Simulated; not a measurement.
Values are calculated unless marked as measured or tabulated.
Si0.5-, 14.5 electrons, occupied as [Ne] 3s2 3p(up 1.75, down 0.75) (fractional occupations, a model configuration). Code: a radial shooting solver on a logarithmic mesh with Libxc functionals. Model: scalar-relativistic Kohn-Sham, BLYP, spin-polarised, spherical densities, finite nucleus; Fermi nuclear charge, rms radius 3.1224 fm.

Normalised radial functions P(r) = r R(r), r in bohr:

```
   r/bohr * 3s up (the largest magnitude, 0.72, reaches the edge; | marks zero)
 0.004062                             |*
 0.005247                             |*
 0.006833                             | *
 0.008826                             | *
   0.0114                             |  *
  0.01473                             |  *
  0.01902                             |   *
  0.02477                             |    *
    0.032                             |     *
  0.04134                             |     *
  0.05339                             |      *
  0.06953                             |     *
  0.08981                             |    *
    0.116                             |  *
   0.1499                             *
   0.1936                         *   |
   0.2521                    *        |
   0.3256                 *           |
   0.4206                 *           |
   0.5433                    *        |
   0.7075                            *|
   0.9139                             |         *
    1.181                             |                   *
    1.525                             |                         *
     1.97                             |                          *
    2.565                             |                     *
    3.313                             |             *
     4.28                             |       *
    5.529                             |  *
    7.199                             |*
      9.3                             *
    12.01                             *
```

3s up: eigenvalue -7.591 eV, 2 radial nodes at r = 0.149, 0.720 bohr, <r> = 2.19 bohr, 90 % of the charge inside 3.37 bohr.

Run time: the run behind this took 0.26 s on one thread (processor not recorded).
